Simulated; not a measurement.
PBE against B3LYP (VWN5) for Mo(O)F4, multiplicity 3. Each level is taken at its own relaxed geometries (where no basis is named, def2-TZVP with def2 ECPs; DFT functionals carry a dispersion term only where D3 is named).

The structure compared is the lowest at B3LYP (VWN5) among those that both levels reach and that pass the checks made (modes over 15 cm⁻¹, clear bonding, no singlet with degenerate open orbitals and, where defined, T1 under 0.022 for singlets or 0.03 for open shells and <S²> within 0.1 of the pure value). Its geometry at B3LYP (VWN5):

```xyz
6

Mo     0.0441    -0.0124    -0.1408
O      0.5852    -0.3054     1.6155
F     -1.6434     0.6907    -0.3974
F      0.6363     1.7125     0.2950
F      1.1347    -0.4040    -1.5308
F     -0.7568    -1.6812     0.1584
```
Charge 0, spin multiplicity 3.

```tsv
quantity	PBE	B3LYP (VWN5)	PBE − B3LYP (VWN5)
shortest F–Mo bond (Å)	1.822	1.810	+0.012
longest F–Mo bond (Å)	1.894	1.875	+0.019
mean O–Mo bond (Å)	1.844	1.861	-0.017
highest mode (cm⁻¹)	744	763	-19
harmonic zero-point energy (kcal/mol)	6.52	6.90	-0.38
```

The ab initio and DFT runs are unrestricted. Only some starts were tried; other isomers or loose complexes may lie lower. Modes are matched by rank, not by symmetry. 

B3LYP (VWN5) is itself an approximate functional, so these are differences between two approximations. Differences are taken before rounding.
Like structures have the same bonds, angles within 12° and torsions within 30°; open shells and d-metal species must also agree within 0.045 Å and 12 % in the top mode, and such a diatomic may not be both longer by over 0.015 Å and stiffer by over 3 % at one level, to screen out the grossest mismatches of electronic state.
Spin–orbit coupling is left out, which matters for heavy atoms. The multiplicity was held at 3; other spin states were not compared, and one may lie lower.
Bonds are judged by distance (1.2 times the sum of covalent radii, 1.32 for bridging hydrogen, 1.5 where pieces are held stiffly; atoms across a flat four-ring of two O, N, S or halogen bridges, and doubly bridged s-block atoms, are not joined).
